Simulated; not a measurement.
Ti(fmdH)3 (C₃H₉N₆Ti): single points at one geometry.

```yaml
crystal:
  periodic: [false, false, false]
  atoms:
    - {symbol: Ti, position_ang: [-0.160916, -0.001158, -0.160915]}
    - {symbol: N, position_ang: [0.337620, -0.038021, 1.908247]}
    - {symbol: C, position_ang: [1.632219, 0.004469, 1.632750]}
    - {symbol: N, position_ang: [1.908086, 0.043448, 0.338195]}
    - {symbol: H, position_ang: [0.075182, -0.088548, 2.885676]}
    - {symbol: H, position_ang: [2.416468, 0.008098, 2.417380]}
    - {symbol: H, position_ang: [2.885308, 0.098906, 0.075964]}
    - {symbol: N, position_ang: [-2.138998, 0.600966, 0.063275]}
    - {symbol: C, position_ang: [-1.757663, 1.875387, 0.160046]}
    - {symbol: N, position_ang: [-0.515993, 2.122180, -0.204265]}
    - {symbol: H, position_ang: [-3.079416, 0.382862, 0.374079]}
    - {symbol: H, position_ang: [-2.429938, 2.659130, 0.569697]}
    - {symbol: H, position_ang: [-0.169962, 3.050906, 0.015656]}
    - {symbol: N, position_ang: [-0.197652, -2.125407, -0.511932]}
    - {symbol: C, position_ang: [0.163835, -1.880101, -1.754727]}
    - {symbol: N, position_ang: [0.063211, -0.606606, -2.138088]}
    - {symbol: H, position_ang: [0.025367, -3.052810, -0.164333]}
    - {symbol: H, position_ang: [0.573732, -2.664247, -2.426464]}
    - {symbol: H, position_ang: [0.369520, -0.389433, -3.080221]}
basis:
  gaussian: {orbitals: STO-3G}
magnetization: {spin_polarized: true, initial_magnetization: 1}
hamiltonian: {xc: hf}
scf: {omitted_lower_state_checks: [starts]}
output: {orbitals: {seedname: orbitals}}
```

The file start.molden holds the orbitals of an earlier run on this structure, at another level or in another basis.

```sh
$ dft run in.yaml --threads 4 --pin off --events-out ev --progress --plain --max-ram 6963MiB
```

It prints (some lines left out):

```
Functional definition: HF
1024 factors; integrals over basis functions are off by at most 3.9e-5 eV
mean field evaluation 1: about -34818.9189 eV, gradient 2.9e1 eV
mean field evaluation 2: about -34819.3046 eV, gradient 2.9e1 eV
mean field evaluation 4: about -34825.1955 eV, gradient 3.1e0 eV
mean field evaluation 8: about -34825.8510 eV, gradient 6.2e-1 eV
mean field evaluation 16: about -34825.8753 eV, gradient 6.0e-6 eV
mean field -34825.87532785 eV, -1279.8273124724 hartree, gradient 6.0e-6 eV, S^2 0.794193; 0 other end points of the search recorded, 0 dependent functions left out
reference -34825.87532785 eV, -1279.8273124724 hartree; 46, 45 occupied and 26, 27 virtual orbitals, 1024 factors
Total energy: -34825.87532785 eV, -1279.8273124724 hartree
Checks for a lower state left out: starts
```

Run time 1.5 s (4 threads of Arm Neoverse V2 on a shared host).

First input, but with `gaussian: {orbitals: 6-31G}`, `hamiltonian: {xc: {name: B3LYP}, dispersion: d4}` (abridged; 9 s):

```
Functional definition: B3LYP
mean field evaluation 16: about -35310.5309 eV, gradient 1.4e-5 eV
mean field -35310.53088115 eV, -1297.6380755447 hartree, gradient 1.4e-5 eV, S^2 0.753265
Total energy: -35311.39380611 eV, -1297.6697874522 hartree
Checks for a lower state left out: starts
```

As the first input, with `gaussian: {orbitals: def2-TZVP, initial_orbitals: start.molden}`, `hamiltonian: {xc: r2scan, dispersion: d4}`, `output: {forces: true, orbitals: {seedname: orbitals}}` (abridged; 28 s):

```
Functional definition: r2SCAN
mean field -35313.58666933 eV, -1297.7503736890 hartree, gradient 7.1e-6 eV, S^2 0.756619
Total energy: -35313.74328847 eV, -1297.7561293362 hartree
Atom 0 force     0.035820     0.002020     0.035406 eV/Å
Atom 1 force     0.110281    -0.019503     0.161766 eV/Å
Atom 2 force     0.216634     0.006336     0.218383 eV/Å
Atom 3 force     0.161578     0.017197     0.108275 eV/Å
Atom 4 force     0.103942     0.012813    -0.251315 eV/Å
Atom 5 force    -0.246138    -0.001892    -0.246192 eV/Å
Atom 6 force    -0.251499    -0.016405     0.103914 eV/Å
Atom 7 force    -0.202826     0.074731     0.024305 eV/Å
Atom 8 force    -0.151313     0.213601     0.123896 eV/Å
Atom 9 force    -0.097396     0.155113     0.039655 eV/Å
Atom 10 force     0.260943     0.091681    -0.074150 eV/Å
Atom 11 force     0.219046    -0.248597    -0.121298 eV/Å
Atom 12 force    -0.112238    -0.235654    -0.039752 eV/Å
Atom 13 force     0.040857    -0.156233    -0.096354 eV/Å
Atom 14 force     0.122650    -0.212979    -0.151609 eV/Å
Atom 15 force     0.023599    -0.075979    -0.205417 eV/Å
Atom 16 force    -0.040311     0.235541    -0.112666 eV/Å
Atom 17 force    -0.121526     0.249942     0.219638 eV/Å
Atom 18 force    -0.072102    -0.091734     0.263515 eV/Å
Dipole moment:     0.180812     0.001492     0.181134 e Å
Checks for a lower state left out: starts
```

The first input with `gaussian: {orbitals: def2-TZVP, initial_orbitals: start.molden}`, `hamiltonian: {xc: {name: r2SCANh}, dispersion: d4}` (abridged; 2.1 min):

```
Functional definition: r2SCANh
mean field -35312.49558041 eV, -1297.7102769109 hartree, gradient 6.1e-6 eV, S^2 0.755975
Total energy: -35312.66098434 eV, -1297.7163553932 hartree
Checks for a lower state left out: starts
```

Geometry: r2SCAN-D4/def2-SVP.

The 6-31G sets use Cartesian d functions. B3LYP takes the VWN-RPA correlation. No other spin state of charge 0 was run.
